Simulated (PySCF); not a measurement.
Working out the ionisation energy of Rn+

Rn+ [Xe] 4f14 5d10 6s2 6p5 (2P) → Rn(2+) [Xe] 4f14 5d10 6s2 6p4 (3P). Computed with PySCF 2.14 in aug-cc-pwCVDZ-PP with ECP60MDF (6s5p4d1f, 48 functions), with a scalar-relativistic core potential. Frozen: 5s2 5p6 5d10. Energies in hartree (1 hartree = 27.21139 eV):

| part | Rn+ (lower) | Rn(2+) (upper) |
| --- | --- | --- |
| UHF | -287.139259 | -286.445824 |
| CCSD correlation | -0.089619 | -0.070901 |
| (T) | -0.001223 | -0.000789 |

What does Hartree-Fock give?

(-286.445824) − (-287.139259) = 0.693435 hartree = 18.869 eV.

What do CCSD and CCSD(T) give?

The CCSD correlation energies differ by 0.018718 hartree = 0.509 eV and the triples by 0.000434 hartree = 0.012 eV, so CCSD gives 19.378 eV and CCSD(T) 19.390 eV.

Reference: 18.99 ± 0.06 eV (theoretical estimate listed by NIST; NIST Atomic Spectra Database, ionization energies), between the lowest levels; spin-orbit coupling is absent from the calculation.

A double-zeta basis recovers only part of the correlation energy.

What remains against the reference includes basis incompleteness, the frozen core and higher excitations.
